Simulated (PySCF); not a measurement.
Simulated outer-valence photoelectron spectrum of `Clc1cc[se]n1`. Level of theory: EOM-IP-CCSD/aug-cc-pVDZ in PySCF, restricted Hartree–Fock reference, 18 core orbitals frozen, non-relativistic, gas phase, PBE0-D3(BJ)/def2-SVP geometry.

Each root has a Gaussian of 0.8 eV full width with its one-hole share as area; cross sections and vibrations are left out, and the highest printed point is 100.

(ionisation energy (eV), intensity): (8.0, 0), (8.2, 1), (8.4, 4), (8.6, 14), (8.8, 30), (9.0, 46), (9.2, 51), (9.4, 43), (9.6, 33), (9.8, 37), (10.0, 52), (10.2, 69), (10.4, 77), (10.6, 73), (10.8, 61), (11.0, 48), (11.2, 47), (11.4, 60), (11.6, 78), (11.8, 92), (12.0, 100), (12.2, 98), (12.4, 81), (12.6, 54), (12.8, 28), (13.0, 11), (13.2, 3), (13.4, 3), (13.6, 10), (13.8, 30), (14.0, 62), (14.2, 91), (14.4, 95), (14.6, 71), (14.8, 38), (15.0, 14), (15.2, 4), (15.4, 1)

Question: Where are the maxima, and how many lines lie under the curve?

Answer: 4 maxima, at 9.2, 10.4, 12.1 and 14.3 eV, from 8 lines. At this width some lines have no maximum of their own.

Question: List the lines with their holes.

Answer: 
| E (eV) | leading hole (HF orbital) | area | Koopmans (eV) |
| --- | --- | --- | --- |
| 9.15 | HOMO | 0.96 | 9.44 |
| 10.18 | HOMO-1 | 0.94 | 10.61 |
| 10.68 | HOMO-2 | 0.94 | 12.30 |
| 11.57 | HOMO-3 | 0.95 | 12.77 |
| 12.03 | HOMO-4 | 0.94 | 13.08 |
| 12.38 | HOMO-5 | 0.95 | 13.34 |
| 14.28 | HOMO-6 | 0.89 | 15.90 |
| 14.37 | HOMO-7 | 0.94 | 15.94 |

The widest gap, 1.90 eV, lies between 12.38 and 14.28 eV. Only orbitals with −ε under 21 eV, eight at most, were ionised, so the high end of the curve may lack lines.

Timing: the PySCF run behind this (8 atoms in its input) took 14 min of wall time on one thread of Arm Neoverse V1, with a peak memory of 3.1 GiB. The host was shared with other jobs, which can slow a run.
